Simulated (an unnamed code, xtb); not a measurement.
One start, two levels: Cl2H2O2Si2 (intended: SMILES Cl[Si]1(Cl)O[SiH2]O1), H8 moved onto O4.

```xyz
8

Cl     1.5874     1.5097    -1.3697
Si    -0.0734     0.8516    -0.2761
Cl    -1.7978     2.0012    -0.5793
O     -0.3658    -0.8252    -0.4857
Si    -0.0070    -1.0341     1.1810
O      0.2853     0.6457     1.3882
H      1.2193    -1.8229     1.3738
H     -0.8481    -1.3260    -1.2320
```
Charge 0, spin multiplicity 1.

With GFN2-xTB (xtb) the first stationary point (minimum) lies 58.1 kcal/mol below the start; it is rearranged relative to the intended structure (lost O4–Si5, Si5–H8; formed O4–H8); point group C1.

Q: What does B3LYP (VWN5)/def2-TZVP, restricted in the unnamed code give from the same start?

A: The same connectivity: the first stationary point (minimum) lies 59.0 kcal/mol below the start; it is rearranged relative to the intended structure (lost O4–Si5, Si5–H8; formed O4–H8); point group C1.
Distances (Å): Cl1–Si2 2.051, Si2–Cl3 2.048, Si2–O4 1.623, Si2–O6 1.614, O4–H8 0.961, Si5–O6 1.662, Si5–H7 1.539; angles (°): Cl1–Si2–Cl3 107.8, Cl1–Si2–O4 110.7, Cl1–Si2–O6 111.2, Cl3–Si2–O4 111.2, Cl3–Si2–O6 109.1, O4–Si2–O6 106.8, Si2–O4–H8 119.3, O6–Si5–H7 97.6, Si2–O6–Si5 155.4. B3LYP (VWN5): Another start of this set ends 38.2 kcal/mol lower at this level (the intended structure, SMILES Cl[Si]1(Cl)O[SiH2]O1; C2v). Bonds are judged by distance (1.2 times the sum of covalent radii, 1.32 for bridging hydrogen, 1.5 where pieces are held stiffly; atoms across a flat four-ring of two O, N, S or halogen bridges, and doubly bridged s-block atoms, are not joined).
